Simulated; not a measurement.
Two isomers of C5H8O2: A = `CC1(C)COC1=O`, B = `C=CCOC(C)=O`.

Program: an electronic-structure code. Geometries: PBE0-D4/def2-TZVP. ΔE: electronic, gas phase. CCSD(T)/CBS is the MP2 limit (def2-TZVPP, def2-QZVPP) plus CCSD(T) − MP2 in def2-TZVPP, frozen cores. DFT in def2-TZVPP. B3LYP here is the variant with VWN-RPA as its local correlation; programs differ in this. One conformer a species, not always the lowest.

(1) Which isomer does CCSD(T)/CBS put lower? Give the gap. (An estimate is asked.)

(2) Give E(B) − E(A) in kJ/mol with CCSD/def2-TZVPP, HF/def2-TZVPP, PBE0-D4, B3LYP-D4, MP2/def2-TZVPP, B2PLYP, r2SCAN-D4. (Estimate.)

Largest T1 diagnostic: 0.014.

Answers

(1) Computed: A, by 17.4 kJ/mol.

(2) The program gave: CCSD/def2-TZVPP 18.2, HF/def2-TZVPP -10.1, PBE0-D4 31.2, B3LYP-D4 6.3, MP2/def2-TZVPP 31.6, B2PLYP 9.5, r2SCAN-D4 21.0. The order is the other way round with HF/def2-TZVPP.

From PBE to PBE0 (25 % exact exchange), in def2-TZVPP and without D4, E(B) − E(A) moves by +4.2 kJ/mol. In def2-TZVPP, CCSD(T) changes the Hartree–Fock value by +30.6 kJ/mol (the triples alone add +2.3 kJ/mol) and MP2 changes it by +41.7 kJ/mol.

Wall times of runs on species here (15 atoms): PBE0-D4/def2-TZVPP single point (2 runs), 2.1 to 13 s each; PBE0-D4/def2-TZVP relaxation (2 runs), 27 to 68 s each. They ran on one NVIDIA H100 GPU, with 2 threads of AMD EPYC 7R13. The hosts and some GPUs were shared, so the times are rough. The program was a development build.
